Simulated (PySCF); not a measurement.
An unknown gives this computed stick spectrum. Method: TDDFT B3LYP/def2-SVPD, vertical, gas phase, core orbitals frozen in the response in PySCF. Geometries: GFN2-xTB, one conformer each.

```
state  E (eV)       f
   S1    4.03  0.0001
   S2    6.71  0.0040
   S3    7.13   0.019
   S4    7.16  0.0092
   S5    7.61  0.0020
   S6    7.78   0.011
   S7    7.96   0.023
   S8    8.09  0.0065
```

Triplets computed (Tamm–Dancoff): 3.50, 5.80, 6.63 eV.

Question: Which candidate is it? All have the formula C5H5F3O.
A. `C[C@H](C=C=O)C(F)(F)F`
B. `O=C1[C@H](CC(C1)(F)F)F`
C. `C=CC(=C)OC(F)(F)F`

Answer: B. Its S1 lies at 4.03 eV; the nearest of the others has S1 at 3.71 eV. S1 is HOMO→LUMO (99%). S1 has the pattern of n→π* at C=O. At the same level the other candidates give, for their lowest levels:
- `C=CC(=C)OC(F)(F)F`: 5.77 eV (f 0.544); 6.59 eV (f 0.000); 6.71 eV (f 0.030); 7.28 eV (f 0.014); 7.32 eV (f 0.024); T1 3.30 eV; HOMO -7.14, LUMO -1.56 eV
- `C[C@H](C=C=O)C(F)(F)F`: 3.71 eV (f 0.000); 6.22 eV (f 0.014); 6.98 eV (f 0.003); 7.05 eV (f 0.038); 7.41 eV (f 0.048); T1 3.35 eV; HOMO -7.09, LUMO -1.67 eV

Cost: 3 timed runs behind this (TDDFT B3LYP/def2-SVPD; inputs of 14 atoms) needed 45 s to 2.2 min of wall time each, on one thread of Arm Neoverse V1 or Intel Xeon at 2.5 GHz (where recorded). Some hosts were shared, so the times are rough.
